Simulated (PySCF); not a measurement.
Ionisation energy of Pu⁶⁶⁺ by level of theory

Pu⁶⁶⁺ [Ar] 3d10 (1S) → Pu⁶⁷⁺ [Ar] 3d9 (2D), as a difference of total energies. Calculation: PySCF 2.14, in an even-tempered Gaussian basis (17 s from 20 bohr⁻², ratio 2.5; 13 p from 26 bohr⁻², ratio 2.5; 7 d from 26 bohr⁻², ratio 2.5; 4 f from 110 bohr⁻², ratio 2.7; 3 g from 160 bohr⁻², ratio 2.7); scalar relativity by spin-free X2C-1e. Correlated levels: outer shells: [Ne] frozen; virtual orbitals above 40 to 60 times the deepest correlated orbital energy dropped. The calculations carry no spin-orbit coupling.

```tsv
method	ionisation energy (eV)
UHF	7915.3
LDA	7910.0
PBE	7909.3
PBE0	7911.4
r2SCAN	7912.4
PBEsol	7909.2
B2PLYP	7913.3
MP2 (outer shells)	7916.9
SCS-MP2 (outer shells)	7916.6
```

A first-order spin-orbit estimate (lowest level to lowest level, LS coupling) adds -83.287 eV.

Breit and QED terms and the two-electron picture change are absent.

For comparison: 7830 ± 40 eV (theoretical estimate listed by NIST; NIST Atomic Spectra Database, ionization energies).
